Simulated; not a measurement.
Cost and result up the ladder for Be(iPr)2 (C6H14Be) (21 atoms). Total charge 0; singlet. Geometry: PBE-D4/def2-SVP.

| atom | x (Å) | y (Å) | z (Å) |
| --- | --- | --- | --- |
| Be1 | 0.006 | -0.002 | 0.000 |
| C2 | -0.244 | -1.675 | 0.154 |
| C3 | -1.738 | -2.050 | 0.243 |
| C4 | 0.553 | -2.297 | 1.320 |
| C5 | 0.250 | 1.672 | -0.154 |
| C6 | -0.559 | 2.291 | -1.313 |
| C7 | 1.741 | 2.058 | -0.251 |
| H8 | 0.153 | -2.120 | -0.793 |
| H9 | -2.325 | -1.676 | -0.622 |
| H10 | -2.213 | -1.637 | 1.161 |
| H11 | -1.886 | -3.154 | 0.283 |
| H12 | 0.422 | -3.403 | 1.368 |
| H13 | 1.645 | -2.105 | 1.242 |
| H14 | 0.223 | -1.900 | 2.304 |
| H15 | -0.144 | 2.112 | 0.797 |
| H16 | -1.648 | 2.089 | -1.230 |
| H17 | -0.230 | 1.900 | -2.301 |
| H18 | -0.436 | 3.398 | -1.358 |
| H19 | 1.881 | 3.163 | -0.289 |
| H20 | 2.336 | 1.686 | 0.610 |
| H21 | 2.213 | 1.651 | -1.172 |

The program on 4 threads of Intel Xeon 6975P-C on a shared host. Times are rough, and most runs start from the orbitals of an earlier one. CAM-B3LYP-D4/def2-TZVP serves as the yardstick here, not as an exact answer. Differences are given only for rows in sets of like size (and for xTB, whose basis is part of the method), since another set adds its own error. Binding counts from free atoms at the same level (Be singlet, C triplet, H doublet; other spins of the atoms weren't run), without zero-point energy or a counterpoise term.

Correlated methods freeze 6 core orbitals. The rows differ in basis, and correlated rows in double-zeta sets carry the largest basis error. Another isomer (singlet) lies 0.58 eV lower at PBE0-D4/def2-TZVP; other spin states weren't run for this one.

Correlated methods converge slowly with the basis, most of all in double-zeta sets.

| level | functions | binding energy per atom (eV) | difference from CAM-B3LYP-D4/def2-TZVP (eV) |
| --- | --- | --- | --- |
| MP2/def2-TZVP | 289 | 3.87 | -0.13 |
| HF/def2-TZVP | 289 | 3.03 | -0.97 |
| HF/STO-3G | 49 | 3.84 | – |
| PBE0-D4/def2-SVP | 163 | 4.04 | – |
| PBE-D4/def2-TZVP (with forces) | 289 | 4.04 | 0.05 |
| PBE-D4/def2-SVP | 163 | 4.08 | – |
| PBE0-D4/def2-TZVP | 289 | 4.00 | 0.01 |
| r2SCAN0-D4/def2-TZVP | 289 | 3.95 | -0.04 |
| CAM-B3LYP-D4/def2-TZVP | 289 | 3.99 | 0.00 |
| CCSD(T)/def2-SVP | 163 | 3.81 | – |
| r2SCAN-D4/def2-TZVP | 289 | 3.99 | -0.01 |

**Question.** Estimate how long each takes.

**Answer.** HF/STO-3G 0.15 s; PBE-D4/def2-SVP 0.95 s; PBE0-D4/def2-SVP 1.2 s; HF/def2-TZVP 1.6 s; PBE-D4/def2-TZVP (with forces) 2.2 s; PBE0-D4/def2-TZVP 2.8 s; r2SCAN-D4/def2-TZVP 2.8 s; MP2/def2-TZVP 2.8 s; CAM-B3LYP-D4/def2-TZVP 3.1 s; r2SCAN0-D4/def2-TZVP 3.3 s; CCSD(T)/def2-SVP 14 s. On shared hardware such times vary by a factor of up to 3.
